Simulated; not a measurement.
Reactions of `[F][Zn][CH2]S`.

Isolated molecules relaxed with PBE0-D4/def2-TZVP; ΔE leaves out vibrations. CCSD(T)/CBS is the MP2 limit (def2-TZVPP, def2-QZVPP) plus CCSD(T) − MP2 in def2-TZVPP, frozen cores. This one scheme is used for every species, atoms too. Open shells (•) are unrestricted, without spin–orbit coupling. Spin–orbit coupling would lower the free atoms: a little for C, F, S. Scalar relativity is left out up to krypton. Each species was taken in one conformer, which may not be the lowest.

| reaction | HF/CBS(def2) (kJ/mol) |
| --- | --- |
| `[F][Zn][CH2]S` → C• + F• + 3 H• + S• + Zn (atom) | 1496 |
| `[F][Zn][CH2]S` + H₂ → `S[CH2][ZnH]` + H–F | 65 |
| `[F][Zn][CH2]S` + NH₃ → `N[CH2][Zn][F]` + H₂S | 35 |
| `[F][Zn][CH2]S` + H₂ → `[CH3][Zn][F]` + H₂S | -105 |
| `[F][Zn][CH2]S` + `O[SiH3]` → `[F][Zn][O][SiH3]` + CH₃SH | -95 |
| `[F][Zn][CH2]S` + HCl → `[F][Zn][Cl]` + CH₃SH | -181 |

Question: Give the CCSD(T)/CBS values in the same order. (Estimate.)

Answer: The calculation gave: 2134, 66, 41, -86, -65, -138 kJ/mol.

Largest T1 diagnostic: 0.017, for Zn (atom).

Wall-clock times of runs on species here: PBE0-D4/def2-TZVP vibrational analysis (12 runs), 0.15 s to 1.9 min each. They ran on 2 to 4 threads of various AMD EPYC, Arm Neoverse and Intel Xeon processors (where recorded). Some shared hosts; development build.
